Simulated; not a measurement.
One start relaxed at several levels (unnamed code in def2-TZVP; correlated levels with the program's default frozen cores; PBE unrestricted, r2SCAN unrestricted, B3LYP (VWN5) unrestricted, PBE0 unrestricted, CCSD(T) unrestricted): bromine monochloride, multiplicity 1.

```xyz
2

Cl     1.0491     0.0000    -0.0066
Br    -1.0491     0.0000     0.0066
```
Charge 0, spin multiplicity 1.

CCSD(T) started from a stationary point reached with PBE0/def2-TZVP. Bonds are judged by distance (1.2 times the sum of covalent radii, 1.32 for bridging hydrogen, 1.5 where pieces are held stiffly; atoms across a flat four-ring of two O, N, S or halogen bridges, and doubly bridged s-block atoms, are not joined).

```json
[
 {"level": "PBE", "first stationary point": "minimum", "lowering from it (kcal/mol)": "0.0", "final structure": "same bonds", "point group": "C∞v", "Br–Cl bonds (Å)": "2.161", "lowest mode (cm⁻¹)": "427", "rough cost (core-s, shared machine)": "20"},
 {"level": "r2SCAN", "first stationary point": "minimum", "lowering from it (kcal/mol)": "0.0", "final structure": "same bonds", "point group": "C∞v", "Br–Cl bonds (Å)": "2.147", "lowest mode (cm⁻¹)": "440", "rough cost (core-s, shared machine)": "30"},
 {"level": "B3LYP (VWN5)", "first stationary point": "minimum", "lowering from it (kcal/mol)": "0.0", "final structure": "same bonds", "point group": "C∞v", "Br–Cl bonds (Å)": "2.166", "lowest mode (cm⁻¹)": "427", "rough cost (core-s, shared machine)": "30"},
 {"level": "PBE0", "first stationary point": "minimum", "lowering from it (kcal/mol)": "0.0", "final structure": "same bonds", "point group": "C∞v", "Br–Cl bonds (Å)": "2.133", "lowest mode (cm⁻¹)": "457", "rough cost (core-s, shared machine)": "40"},
 {"level": "CCSD(T)", "first stationary point": "minimum", "lowering from it (kcal/mol)": "0.0", "final structure": "same bonds", "point group": "C∞v", "Br–Cl bonds (Å)": "2.155", "lowest mode (cm⁻¹)": "435", "rough cost (core-s, shared machine)": "1000 (from a pre-relaxed start)"}
]
```

No other multiplicity that converged ends lower.
PBE, r2SCAN, B3LYP (VWN5), PBE0: At the end point <S²> = 0.00.
CCSD(T): At the end point <S²> of the reference = 0.00.
